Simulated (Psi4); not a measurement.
HN (SMILES [NH]), triplet, at a GFN2-xTB geometry; Psi4 with CAM-B3LYP/def2-SVP.

Starting point, a job that works:

Input for Psi4:
```
memory 2 GB

molecule mol {
0 3
  N    -0.000000   -0.000000   -0.127957
  H     0.000000    0.000000    0.895702
}

set basis def2-svp
set reference uks

energy('cam-b3lyp')
print_variables()
```

It converges to -55.14800 Eh.

Edit:
```diff
-energy('cam-b3lyp')
+energy('cam-b3ylp')
 print_variables()
```

### Question
Predict the outcome of the edited job.

### Answer
The functional is misspelt as cam-b3ylp. The program stops before any SCF cycle: `psi4.driver.p4util.exceptions.MissingMethodError: Method=cam-b3ylp is not available for any derivative level. Did you mean? cam-b3lyp`.

Edit:
```diff
-energy('cam-b3lyp')
+enrgy('cam-b3lyp')
 print_variables()
```

### Question
What does the program do after this edit?

### Answer
The driver's name is misspelt. The program stops before any SCF cycle: `NameError: name 'enrgy' is not defined`.

Edit:
```diff
 set reference uks
+set scf_type ri
```

### Question
Predict the outcome of the edited job.

### Answer
scf_type has a value that isn't offered. The program stops before any SCF cycle: `Fatal Error: RI is not a valid choice`.

Edit:
```diff
 0 3
-  N    -0.000000   -0.000000   -0.127957
-  H     0.000000    0.000000    0.895702
+N    -0.00000000   -0.00000000   -0.12795743
+Hh     0.00000000    0.00000000    0.89570199
 }
```

### Question
Predict the outcome of the edited job.

### Answer
The element symbol of atom 2 was typed as Hh. The program stops before any SCF cycle: `qcelemental.exceptions.NotAnElementError: Hh`.
